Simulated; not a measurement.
Species: Bk+. Configuration: [Rn] 5f9 7s1. Calculated with a radial shooting solver on a logarithmic mesh with Libxc functionals: Dirac Kohn-Sham, HCTH/407, spin-unpolarised, spherical densities, finite nucleus; open shells are shared between the two j in proportion to 2j + 1; Fermi nuclear charge, rms radius 5.82 fm (estimated from 0.836 A^(1/3) + 0.57 fm).

Radial electron density D(r) = 4 pi r^2 rho(r):

r (bohr),D(r) (e/bohr)
0.001583,52.72
0.001858,62.75
0.00218,73.97
0.002559,86.23
0.002979,98.59
0.003496,111.9
0.004102,124.8
0.004814,136.6
0.005649,146.2
0.006629,152.7
0.007779,155.3
0.009129,153.9
0.01071,149.1
0.01257,142.6
0.01475,136.9
0.01731,135.3
0.02032,140.3
0.02384,152.3
0.02798,168.7
0.03283,183.6
0.03853,190.3
0.04522,185.0
0.05306,170.7
0.06227,157.4
0.07307,156.0
0.08507,168.0
0.09983,183.8
0.1172,185.0
0.1375,163.9
0.1613,134.2
0.1893,119.5
0.2222,127.1
0.2607,138.2
0.306,128.9
0.3591,98.30
0.4214,66.75
0.4945,50.58
0.5803,46.96
0.6809,44.02
0.7991,36.58
0.9377,27.59
1.1,20.50
1.291,15.48
1.515,11.30
1.778,7.494
2.087,4.402
2.43,2.413
2.851,1.242
3.346,0.6755
3.926,0.3902
4.608,0.2205
5.407,0.1117
6.345,0.04478
7.446,0.01224
8.738,0.002234
10.25,0.0002733

D(r) has 4 maxima, at r = 0.00797, 0.0388, 0.109, 0.267 bohr, and minima at 0.0168, 0.0685, 0.192 bohr, inside which lie 2.11, 10.84, 30.27 electrons.

Timing: the run behind this took 0.31 s of wall time on one thread of Arm Neoverse N1. The host was shared with other jobs, which can slow a run.
